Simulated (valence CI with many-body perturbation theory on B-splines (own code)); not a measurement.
## Pa85+: fill in the table

Calculated by configuration interaction combined with many-body perturbation theory (CI+MBPT): four valence electrons over a frozen Dirac-Fock core [He], radial functions for each j: 11 s, 11 p, 10 d, 8 f, 5 g, 2 h, with the one-electron correlation potential Σ1 (screened to all orders), the two-electron term Σ2, the three-electron term Σ3, Breit, model QED; selected single and double excitations, second order for the rest, scaled by the run's own slope (own B-spline code, finite nucleus).

The last digits are not significant, and no measured levels were compared; by estimate large intervals hold to a few tenths of a per cent, small ones and those within an open d or f shell to about a per cent. Among the levels kept, up to 960 cm⁻¹ of a level comes from second order outside the variational space, and about a tenth of that is noise between levels of different J, which matters for small intervals.

| Level | E (eV) |
| --- | --- |
| (2s^2 2p1/2^2) J=0 | 0.0 |
| (2s^2 2p1/2 2p3/2) J=1 | 3779.4 |
| (2s^2 2p1/2 2p3/2) J=2 | 3796.1 |
| (2s 2p1/2^2 2p3/2) J=2 | 4212.6 |
| (2s 2p1/2^2 2p3/2) J=1 | 4330.3 |
| (2s^2 2p3/2^2) J=2 | ? |
| (2s^2 2p3/2^2) J=0 | 7708.6 |
| (2s 2p1/2 2p3/2^2) J=2 [a] | 7958.4 |
| (2s 2p1/2 2p3/2^2) J=3 | 8004.8 |
| (2s 2p1/2 2p3/2^2) J=0 | ? |
| (2s 2p1/2 2p3/2^2) J=1 [a] | 8130.2 |
| (2s 2p1/2 2p3/2^2) J=2 [b] | 8135.4 |
| (2s 2p1/2 2p3/2^2) J=1 [b] | ? |
| (2p1/2^2 2p3/2^2) J=2 | 8593.2 |
| (2p1/2^2 2p3/2^2) J=0 | ? |
| (2s 2p3/2^3) J=2 | 11882.5 |
| (2s 2p3/2^3) J=1 | 11999.3 |
| (2p1/2 2p3/2^3) J=1 | ? |
| (2p1/2 2p3/2^3) J=2 | ? |
| (2p3/2^4) J=0 | 16291.3 |

Levels are named by their leading jj configuration (3d3/2^4 stands for four electrons in 3d with j = 3/2), which in mixed levels can hold well under half, so a name can repeat and another be missing. Letters in brackets count levels of one name in rising energy.

(1) The levels stand in rising order. What does the calculation give for the missing energies?

Answers

(1) (2s^2 2p3/2^2) J=2 7622.6; (2s 2p1/2 2p3/2^2) J=0 8100.6; (2s 2p1/2 2p3/2^2) J=1 [b] 8142.2; (2p1/2^2 2p3/2^2) J=0 8681.2; (2p1/2 2p3/2^3) J=1 12403.1; (2p1/2 2p3/2^3) J=2 12419.8.

Time and hardware: the run behind this took 95 s (wall time) on one thread of Arm Neoverse V1. The host was shared with other jobs, which can slow a run.
